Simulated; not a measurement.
A set of 12 reactions (silylene extrusion), with CCSD(T)/CBS values in kJ/mol:

```
                                     reaction     ΔE
         `C#C[Si](N)(O)S` → `C#CO` + `N[Si]S`  372.6
       `O[SiH2]C(O)Cl` → `OC(O)Cl` + `[SiH2]`  363.6
         `N=C([SiH3])CS` → `N=CCS` + `[SiH2]`  226.5
   `N[SiH](O)N[SiH3]` → `NN[SiH3]` + `O[SiH]`  520.6
       `C/C=C/[SiH2]N` → `C/C=C/N` + `[SiH2]`  341.2
             `CN[SiH2]BN` → `CNBN` + `[SiH2]`  167.7
        `C[SiH2]C(=N)Cl` → `N=CCl` + `C[SiH]`  249.8
         `C#C[Si](N)(O)S` → `C#CN` + `O[Si]S`  316.6
 `F[Si](F)(S)[GeH3]` → `[F][GeH3]` + `F[Si]S`  255.4
 `C[Si](F)([SiH3])Cl` → `F[Si]Cl` + `C[SiH3]`  154.9
`N[SiH2][GeH2][Cl]` → `[Cl][GeH3]` + `N[SiH]`  172.4
`F[Si](F)(S)[GeH3]` → `F[Si]F` + `[SH][GeH3]`  172.4
```

Calculated with an electronic-structure code (gas phase, PBE0-D4/def2-TZVP geometries, no zero-point term in ΔE). CCSD(T)/CBS adds triple-zeta CCSD(T) − MP2 to the extrapolated MP2 energy (def2 sets, frozen cores). This one scheme is used for every species. Double bonds are as drawn, so ΔE can hold a change between cis and trans. DFT in def2-TZVPP. HSE06 is defined as in plane-wave codes. For Ge outer-core shells are correlated without core-valence functions, which leaves a few kJ/mol of doubt a bond. Scalar relativity is left out up to krypton. One conformer a species, not always the lowest.

**Question.** Give the mean, mean absolute and largest difference (level minus CCSD(T)/CBS, kJ/mol) for: r2SCAN-D4, r2SCAN0-D4, CAM-B3LYP-D4, ωB97X-V, B2PLYP, PBE-QIDH, PBE0, r2SCANh, r2SCAN0, HSE06, RPA@PBE/def2-TZVPP, CCSD(T)/def2-SVP, HF/def2-TZVPP, CCSD(T)/def2-TZVPP. (An estimate is asked.)

**Answer.** The program gave:
| level | mean | mean absolute | largest |
| --- | --- | --- | --- |
| r2SCAN-D4 | 11.5 | 13.1 | 20.4 |
| r2SCAN0-D4 | 15.8 | 15.8 | 22.9 |
| CAM-B3LYP-D4 | -4.9 | 5.3 | -14.6 |
| ωB97X-V | 2.0 | 5.8 | 9.5 |
| B2PLYP | -13.0 | 13.0 | -21.1 |
| PBE-QIDH | 10.5 | 10.5 | 15.5 |
| PBE0 | -7.5 | 10.3 | -31.6 |
| r2SCANh | 10.1 | 11.8 | 18.1 |
| r2SCAN0 | 12.3 | 12.6 | 19.6 |
| HSE06 | -7.5 | 10.3 | -31.9 |
| RPA@PBE/def2-TZVPP | -27.3 | 27.3 | -39.6 |
| CCSD(T)/def2-SVP | -34.8 | 34.8 | -54.8 |
| HF/def2-TZVPP | -19.6 | 19.6 | -32.1 |
| CCSD(T)/def2-TZVPP | -8.0 | 8.0 | -13.0 |

The largest T1 diagnostic in the set is 0.016, for `O[SiH]` (customary mark 0.02).

CCSD(T)/CBS is a level of theory with its own doubt, and the functionals carry their triple-zeta basis error, so these figures describe this set and don't rank the functionals.

Wall-clock times of runs on species here (3 to 14 atoms): CCSD(T)/def2-SVP single point (31 runs), 0.15 to 9 s each; CAM-B3LYP-D4/def2-TZVPP single point (31 runs), 0.3 to 5 s each; r2SCAN-D4/def2-TZVPP single point (31 runs), 0.55 to 7 s each; r2SCAN0-D4/def2-TZVPP single point (31 runs), 0.5 to 7.5 s each; CCSD(T)/def2-TZVPP single point (31 runs), 0.35 s to 5 min each; PBE0-D4/def2-TZVP vibrational analysis (31 runs), 0.9 s to 3.8 min each. They ran on 2 to 4 threads of various AMD EPYC, Arm Neoverse and Intel Xeon processors (where recorded). Some hosts were shared with other jobs. The program was a development build.
